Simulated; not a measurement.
Reactions of H5NSSi, SMILES `N[SiH2]S`.

Calculated with an electronic-structure code (gas phase, PBE0-D4/def2-TZVP geometries, no zero-point term in ΔE). CBS: MP2 limit from def2 TZ/QZ plus the TZ coupled-cluster correction, frozen cores. This one scheme is used for every species, atoms too. Functionals use def2-TZVPP. No spin–orbit coupling; open shells (•) take unrestricted orbitals. def2 core potentials past Kr. Bonds to Te are less sure, by a few kJ/mol each and by 10 to 20 or more in all where they break to atoms, as the def2 sets lack core-valence functions. Each species was taken in one conformer, which may not be the lowest.

| reaction | CCSD(T)/CBS(def2) (kJ/mol) |
| --- | --- |
| `N[SiH2]S` + H₂ → `[SiH3]S` + NH₃ | ? |
| `N[SiH2]S` + H₂Te → `N[SiH2][TeH]` + H₂S | ? |
| `N[SiH2]S` → H₂ + `N[Si]S` | 132 |
| `N[SiH2]S` + H• → `N[SiH2][S]`• + H₂ | -62 |
| `N[SiH2]S` + `BO` → `BO[SiH2]S` + NH₃ | ? |
| `N[SiH2]S` → NH₃ + `[SiH]S` | 214 |
| `N[SiH2]S` + `SS[SiH2]Cl` → `N[SiH2][SiH2]Cl` + `SSS` | 156 |
| `N[SiH2]S` + `N=C(F)S` → `N=C(F)S[SiH2]N` + H₂S | -5 |
| `N[SiH2]S` → H₂S + `N[SiH]` | 220 |
| `N[SiH2]S` → `[SH]`• + `N[SiH2]`• | 393 |

**Question.** Fill in the missing values. (Best estimate.)

**Answer.** The calculation gave: `N[SiH2]S` + H₂ → `[SiH3]S` + NH₃: +34.1 kJ/mol; `N[SiH2]S` + H₂Te → `N[SiH2][TeH]` + H₂S: -3.9 kJ/mol; `N[SiH2]S` + `BO` → `BO[SiH2]S` + NH₃: -39.1 kJ/mol.

Largest T1 diagnostic: 0.017, for `N[SiH2][S]`•.

Wall times of runs on species here (2 to 11 atoms): PBE0-D4/def2-TZVPP single point (20 runs), 0.05 to 13 s each; PBE0-D4/def2-TZVP vibrational analysis (20 runs), 0.15 s to 6.3 min each. They ran on 2 to 4 threads of various AMD EPYC, Arm Neoverse and Intel Xeon processors (where recorded). Some hosts were shared, so the times are rough. The program was a development build.
